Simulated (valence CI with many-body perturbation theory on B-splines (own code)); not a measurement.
**Forbidden lines of Cm14+**

Computed by relativistic CI+MBPT: four valence electrons over a frozen Dirac-Fock core [Xe] 4f14 5d10, a basis of 8 s, 8 p, 9 d, 9 f, 6 g, 3 h, 2 i functions for each j, with the one-electron correlation potential Σ1 (screened to all orders), the two-electron term Σ2, the three-electron term Σ3, Breit, model QED; selected single and double excitations, second order for the rest, scaled by the run's own slope (own B-spline code, finite nucleus).

No measured spectrum was set against this ion. As an estimate, terms of the open shell hold to a few per cent of their energy, and close levels can change places; configurations with another count of f electrons can be misplaced by thousands of cm⁻¹. Core correlation moves these levels by up to 30000 cm⁻¹, and in measured spectra 5 to 20 % of such shifts remained as error; rates that hang on mixing are uncertain with them.

Lines 51 to 100 of 120 in falling wavelength, among levels below 44.701 eV, chosen from the decays that carry over 1 % of a level's rate. Wavelengths and rates use the calculated energies, so an error of 3000 cm⁻¹ moves a line at 1175 Å by 3.5 % and its rate by three times that or more. Electric multipoles are in the length gauge, E1 and E2 with the static RPA response of the core. Weak lines are less certain than strong ones. Lines between different terms over intervals too small for the method are left out, as are lines whose strength nearly cancels. Branching is blank where the lifetime is uncertain.

Levels are named by their leading jj configuration (3d3/2^4 stands for four electrons in 3d with j = 3/2), which in mixed levels can hold well under half, so a name can repeat and another be missing.

```tsv
λ vac (Å)	Upper	Lower	Type	A (s⁻¹)	Branch %
1175	(5f5/2 5f7/2 6s^2) J=3	(5f5/2 6s^2 6p1/2) J=3	M1	3.08e+01	
1170	(5f5/2 5f7/2 6s^2) J=6	(5f7/2 6s^2 6p1/2) J=4	E2	4.14e+01	35.3
1164	(5f5/2 5f7/2 6s^2) J=4	(5f5/2 6s^2 6p1/2) J=3	M1	1.77e+02	73.1
1164	(5f5/2 5f7/2 6s^2) J=4	(5f5/2 6s^2 6p1/2) J=3	E2	9.61e+00	4.0
1124	(5f5/2 5f7/2 6s^2) J=2	(5f5/2 6s^2 6p1/2) J=2	M1	3.14e+01	8.1
1124	(5f5/2 5f7/2 6s^2) J=2	(5f5/2 6s^2 6p1/2) J=2	E2	1.39e+01	3.6
1105	(5f5/2^2 6s^2) J=0	(5f5/2 6s^2 6p1/2) J=2	E2	2.25e+02	
1065	(5f7/2^2 6s^2) J=2	(5f7/2 6s^2 6p1/2) J=4	E2	1.27e+01	4.7
1039	(5f7/2^2 6s^2) J=2	(5f7/2 6s^2 6p1/2) J=3	M1	6.35e+01	23.5
1039	(5f7/2^2 6s^2) J=2	(5f7/2 6s^2 6p1/2) J=3	E2	1.59e+01	5.9
1031	(5f5/2 5f7/2 6s^2) J=2	(5f5/2 6s^2 6p1/2) J=3	M1	7.66e+00	2.0
1010	(6s^2 6p1/2 6p3/2) J=1	(5f7/2 6s^2 6p1/2) J=3	E2	7.40e+02	1.6
992.0	(5f7/2^2 6s^2) J=4	(5f5/2 6s^2 6p1/2) J=3	M1	8.49e+01	22.6
957.9	(6s^2 6p1/2 6p3/2) J=2	(5f7/2 6s^2 6p1/2) J=4	E2	3.97e+02	3.8
937.0	(6s^2 6p1/2 6p3/2) J=2	(5f7/2 6s^2 6p1/2) J=3	M1	6.71e+02	6.4
937.0	(6s^2 6p1/2 6p3/2) J=2	(5f7/2 6s^2 6p1/2) J=3	E2	1.54e+02	1.5
923.5	(5f7/2^2 6s^2) J=2	(5f5/2 6s^2 6p1/2) J=2	M1	2.62e+01	9.7
859.4	(5f7/2^2 6s^2) J=2	(5f5/2 6s^2 6p1/2) J=3	M1	1.04e+01	3.9
841.8	(6s^2 6p1/2 6p3/2) J=2	(5f5/2 6s^2 6p1/2) J=2	M1	5.76e+02	5.5
817.5	(5f5/2^2 6s^2) J=2	(6s^2 6p1/2^2) J=0	E2	3.08e+00	3.8
788.3	(6s^2 6p1/2 6p3/2) J=2	(5f5/2 6s^2 6p1/2) J=3	E2	5.06e+02	4.8
788.3	(6s^2 6p1/2 6p3/2) J=2	(5f5/2 6s^2 6p1/2) J=3	M1	1.21e+02	1.1
713.1	(5f7/2^2 6s^2) J=0	(5f5/2 6s^2 6p1/2) J=2	E2	3.50e+02	
688.8	(5f5/2 5f7/2 6s^2) J=2	(6s^2 6p1/2^2) J=0	E2	2.12e+02	54.6
665.4	(5f5/2 5f7/2 6s^2) J=1	(6s^2 6p1/2^2) J=0	M1	9.31e+03	99.6
634.4	(5f5/2 6s^2 6p3/2) J=4	(5f7/2 6s^2 6p1/2) J=4	M1	5.47e+03	9.9
634.4	(5f5/2 6s^2 6p3/2) J=4	(5f7/2 6s^2 6p1/2) J=4	E2	1.19e+03	2.2
625.1	(5f5/2 6s^2 6p3/2) J=4	(5f7/2 6s^2 6p1/2) J=3	M1	4.02e+03	7.3
625.1	(5f5/2 6s^2 6p3/2) J=4	(5f7/2 6s^2 6p1/2) J=3	E2	9.02e+02	1.6
613.7	(5f5/2 6s^2 6p3/2) J=3	(5f5/2 6s^2 6p1/2) J=2	M1	1.78e+04	33.5
613.7	(5f5/2 6s^2 6p3/2) J=3	(5f5/2 6s^2 6p1/2) J=2	E2	3.63e+03	6.8
607.9	(5f7/2^2 6s^2) J=2	(6s^2 6p1/2^2) J=0	E2	1.94e+01	7.2
597.7	(6s^2 6p1/2 6p3/2) J=1	(6s^2 6p1/2^2) J=0	M1	4.44e+04	97.8
591.6	(5f7/2 6s^2 6p3/2) J=3	(5f7/2 6s^2 6p1/2) J=4	M1	1.04e+04	18.9
591.6	(5f7/2 6s^2 6p3/2) J=3	(5f7/2 6s^2 6p1/2) J=4	E2	7.52e+03	13.7
587.9	(5f7/2 6s^2 6p3/2) J=5	(5f7/2 6s^2 6p1/2) J=4	M1	4.33e+04	80.1
587.9	(5f7/2 6s^2 6p3/2) J=5	(5f7/2 6s^2 6p1/2) J=4	E2	3.02e+03	5.6
584.7	(5f5/2 6s^2 6p3/2) J=3	(5f5/2 6s^2 6p1/2) J=3	M1	2.44e+04	45.8
584.7	(5f5/2 6s^2 6p3/2) J=3	(5f5/2 6s^2 6p1/2) J=3	E2	6.17e+03	11.6
583.6	(5f7/2 6s^2 6p3/2) J=3	(5f7/2 6s^2 6p1/2) J=3	M1	3.25e+04	59.2
583.6	(5f7/2 6s^2 6p3/2) J=3	(5f7/2 6s^2 6p1/2) J=3	E2	2.76e+03	5.0
582.8	(5f5/2 6s^2 6p3/2) J=2	(5f5/2 6s^2 6p1/2) J=2	M1	3.21e+04	58.2
582.8	(5f5/2 6s^2 6p3/2) J=2	(5f5/2 6s^2 6p1/2) J=2	E2	2.21e+03	4.0
582.4	(6s^2 6p3/2^2) J=2	(6s^2 6p1/2 6p3/2) J=2	M1	4.02e+04	26.2
582.4	(6s^2 6p3/2^2) J=2	(6s^2 6p1/2 6p3/2) J=2	E2	1.33e+04	8.7
581.3	(5f5/2 6s^2 6p3/2) J=4	(5f5/2 6s^2 6p1/2) J=2	E2	4.46e+03	8.1
580.0	(5f7/2 6s^2 6p3/2) J=5	(5f7/2 6s^2 6p1/2) J=3	E2	6.70e+03	12.4
575.7	(5f7/2 6s^2 6p3/2) J=4	(5f7/2 6s^2 6p1/2) J=4	M1	1.90e+04	33.7
575.7	(5f7/2 6s^2 6p3/2) J=4	(5f7/2 6s^2 6p1/2) J=4	E2	4.20e+03	7.5
571.4	(6s^2 6p1/2 6p3/2) J=2	(6s^2 6p1/2^2) J=0	E2	8.09e+03	76.6
```

The run behind this took 7.3 min of wall time on one thread of Intel Xeon at 2.3 GHz. The host was shared, so the time is rough.
